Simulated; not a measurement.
`BCC(Cl)Cl` + H₂ → `ClCCl` + `BC` at 500 K and 1 bar (hydrogenolysis of a C–C bond).

Program: an electronic-structure code. Geometries: PBE0-D4/def2-TZVP. ΔE: electronic, gas phase. CCSD(T)/CBS adds triple-zeta CCSD(T) − MP2 to the extrapolated MP2 energy (def2 sets, frozen cores). This one scheme is used for every species. Each species was taken in one conformer, which may not be the lowest.

```tsv
species	CCSD(T)/CBS energy (Eh)	H − E (kJ/mol)	S (J/(mol·K))
`BCC(Cl)Cl`	-1023.44253	220.4	398.6
H₂	-1.17544	41.0	145.5
`ClCCl`	-958.80256	101.1	300.0
`BC`	-65.83255	172.2	281.8
```

H − E and S are ideal-gas, rigid-rotor, harmonic terms from PBE0-D4/def2-TZVP, for one conformer and one mirror image of each species. For small species the MP2-based limit differs from directly extrapolated CCSD(T) by up to some mEh (0.8 for H₂); such offsets cancel only in part. 1 Eh = 2625.50 kJ/mol, R = 8.31446 J/(mol·K).

Problem. By hand: ΔE, ΔH, ΔS and ΔG.

Solution. ΔE = (-958.80256) + (-65.83255) − (-1023.44253) − (-1.17544) = -0.01714 Eh = -45.0 kJ/mol. Δ(H − E) = 101.1 + 172.2 − 220.4 − 41.0 = 11.9, so ΔH = -33.1 kJ/mol. ΔS = 300.0 + 281.8 − 398.6 − 145.5 = 37.7 J/(mol·K). ΔG = -33.1 − 500 × (37.7)/1000 = -52.0 kJ/mol.

Problem. By hand: the equilibrium constant, and the temperature at which ΔG would vanish if ΔH and ΔS stayed fixed.

Solution. log₁₀ K = −ΔG/(RT ln 10) = 5.4. ΔH and −TΔS have one sign here, so there is no such temperature.

TΔS isn't small against ΔH here. A doubt of 5 kJ/mol in ΔE shifts log₁₀ K by 0.5 here. Other conformers and mirror images would add mixing entropy, several J/(mol·K) or more a flexible species. These are equilibria of isolated gas molecules and say nothing of rates. Largest T1 diagnostic: 0.010 (customary marks: 0.02 for closed shells, 0.045 for open ones).

Wall times of runs on species here (2 to 10 atoms): PBE0-D4/def2-TZVP relaxation (4 runs), 0.15 to 34 s each; PBE0-D4/def2-TZVP vibrational analysis (4 runs), 0.15 s to 2.4 min each. They ran on 2 to 4 threads of Arm Neoverse N1 or Arm Neoverse V1 (where recorded). Some hosts were shared, so the times are rough. The program was a development build.
